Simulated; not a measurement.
One change: `[CH3][Y]([NH2])[F]` becomes `[CH3][Y]([F])[F]`.

PBE0-D4/def2-TZVP geometries, multiplicity 1. Each molecule was computed in one conformer, which needn't be the lowest.

Elements past krypton have def2 core potentials.

| property | `[CH3][Y]([NH2])[F]` |
| --- | --- |
| HOMO–LUMO gap (ωB97M-V/def2-TZVPP) / eV | 8.48 |
| HOMO–LUMO gap (PBE0/def2-TZVPP) / eV | 4.91 |
| HOMO–LUMO gap (B3LYP/def2-TZVPP) / eV | 4.33 |
| LUMO energy (B3LYP/def2-TZVPP) / eV | -2.06 |
| LUMO energy (PBE0/def2-TZVPP) / eV | -1.69 |
| HOMO energy (PBE0/def2-TZVPP) / eV | -6.61 |

(1) What does the change do to each property? (An estimate is asked.)

## Answers

(1) Computed: 
```json
{"property": "HOMO–LUMO gap (ωB97M-V/def2-TZVPP) / eV", "`[CH3][Y]([F])[F]`": "8.21", "shift": "-0.27"}
{"property": "HOMO–LUMO gap (PBE0/def2-TZVPP) / eV", "`[CH3][Y]([F])[F]`": "4.79", "shift": "-0.12"}
{"property": "HOMO–LUMO gap (B3LYP/def2-TZVPP) / eV", "`[CH3][Y]([F])[F]`": "4.19", "shift": "-0.14"}
{"property": "LUMO energy (B3LYP/def2-TZVPP) / eV", "`[CH3][Y]([F])[F]`": "-2.54", "shift": "-0.48"}
{"property": "LUMO energy (PBE0/def2-TZVPP) / eV", "`[CH3][Y]([F])[F]`": "-2.15", "shift": "-0.46"}
{"property": "HOMO energy (PBE0/def2-TZVPP) / eV", "`[CH3][Y]([F])[F]`": "-6.95", "shift": "-0.34"}
```

With PBE0 the HOMO falls by 0.34 eV and the LUMO falls by 0.46 eV, so the gap narrows by about 0.12 eV. PBE moves the HOMO by -0.34 eV and ωB97M-V by -0.31 eV.

B3LYP here is the variant with VWN-RPA as its local correlation; programs differ in this.

Wall-clock times of runs on species here (7 to 9 atoms): PBE0-D4/def2-TZVPP single point (2 runs), 1.4 to 2.1 s each; B97M-V/def2-TZVPP single point (2 runs), 3.9 to 8 s each; wB97M-V/def2-TZVPP single point (2 runs), 5.5 to 11 s each; PBE0-D4/def2-TZVP relaxation (2 runs), 13 to 45 s each; PBE0-D4/def2-TZVP vibrational analysis (2 runs), 35 to 75 s each. They ran on 4 threads of Arm Neoverse V1 (where recorded). Some hosts were shared with other jobs. The program was a development build.
